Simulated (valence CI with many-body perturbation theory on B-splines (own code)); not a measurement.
Valence orbitals of At¹³⁺

Level of theory: relativistic CI+MBPT: four valence electrons over a frozen Dirac-Fock core [Xe] 4f14, radial functions for each j: 7 s, 7 p, 8 d, 6 f, 4 g, 1 h, with the one-electron correlation potential Σ1, the two-electron term Σ2, the three-electron term Σ3, Breit, model QED; selected CI, second order for the rest, scaled by the run's own slope (own B-spline code, finite nucleus).

No measured spectrum was set against this ion. As an estimate, terms of the open shell hold to 2 to 4 % of their energy, and close levels can change places. Excitations out of the core, of the other parity, are not computed and may begin above about 57.8 eV (a cautious bound); beyond it only levels of the ground parity were kept, without lifetimes.

These are the spectroscopic orbitals of the CI (the correlating ones are not listed), shaped by the core and the other valence electrons. h is the expectation value of the core's Dirac-Fock operator, without the valence repulsion; Σ1 is computed up to l = 3 at one energy for each symmetry, that of its lowest orbital but kept below the first core excitation, so for empty shells it is not the orbital's own correlation shift; Breit and QED include the response of the core.

| Orbital | h (hartree) | Σ1 (cm⁻¹) | Breit (cm⁻¹) | QED (cm⁻¹) | ⟨r⟩ (bohr) |
| --- | --- | --- | --- | --- | --- |
| 6s1/2 | -9.4336 | -12453 | 990 | 953 | 1.478 |
| 7s1/2 | -5.8814 | -4342 | 483 | 456 | 2.386 |
| 8s1/2 | -4.036 | -2142 | 268 | 255 | 3.506 |
| 6p1/2 | -8.6443 | -10494 | 1491 | 35.4 | 1.571 |
| 7p1/2 | -5.4806 | -4022 | 753 | 18.5 | 2.518 |
| 8p1/2 | -3.8033 | -2064 | 426 | 10.8 | 3.680 |
| 6p3/2 | -8.1837 | -8224 | 713 | 97.3 | 1.669 |
| 7p3/2 | -5.25 | -3355 | 374 | 51.2 | 2.635 |
| 8p3/2 | -3.6698 | -1767 | 247 | 29.9 | 3.819 |
| 5d3/2 | -12.256 | -16594 | 1224 | -292 | 0.9694 |
| 6d3/2 | -6.9448 | -5649 | 475 | -73.5 | 1.864 |
| 7d3/2 | -4.5964 | -2667 | 251 | -36.9 | 2.924 |
| 5d5/2 | -12.044 | -15525 | 509 | -179 | 0.9906 |
| 6d5/2 | -6.858 | -5546 | 243 | -38.1 | 1.891 |
| 7d5/2 | -4.5505 | -2645 | 136 | -18.6 | 2.956 |
| 5f5/2 | -8.5825 | -20993 | -130 | -147 | 1.254 |
| 6f5/2 | -5.4091 | -6250 | -21.4 | -59.0 | 2.278 |
| 5f7/2 | -8.5467 | -19106 | -335 | -121 | 1.263 |
| 6f7/2 | -5.3895 | -5860 | -116 | -47.6 | 2.288 |
| 5g7/2 | -5.8982 |  | -93.6 | -23.9 | 1.771 |
| 5g9/2 | -5.9005 |  | -108 | -22.5 | 1.770 |

Among the shells of the start configuration 5d4, Σ1 is largest in size for 5d3/2, where it is 0.62 % of h.

Lowest root of each symmetry, sizes in configuration state functions:

```
J  Parity  Roots  Reference  Variational  Second order  Change by selected CI (cm⁻¹)  Change by second order (cm⁻¹)
0    even      8         38        12323        110581                         -8631                             -3
1    even     12         80        26256        302251                         -7269                             -7
2    even     19        122        32000        474754                         -7458                            -12
3    even     15        116        31993        546726                         -7998                            -16
4    even     14        107        31475        637621                         -8294                            -15
5    even      7         73        32000        447302                         -7740                            -15
6    even      4         48        24169        370615                         -7680                            -14
0     odd     11         44        18089        115501                         -7443                             -8
1     odd     27        124        31998        347992                         -7457                            -23
2     odd     40        171        31997        535082                         -6755                            -70
3     odd     40        176        31999        616364                         -5927                            -90
4     odd     34        151        31394        659865                         -6340                           -141
5     odd     27        109        31981        568814                         -6703                           -137
6     odd     19         64        31998        435438                         -5194                            -39
7     odd      9         31        31998        312258                         -5846                            -10
8     odd      5         12        18174        198619                         -6096                             -9
9     odd      1          2         7417        111241                         -7390                            -12
```

Run time: the run behind this took 5.4 min (wall time) on one thread of Intel Xeon at 2.3 GHz. The host was shared with other jobs, which can slow a run.
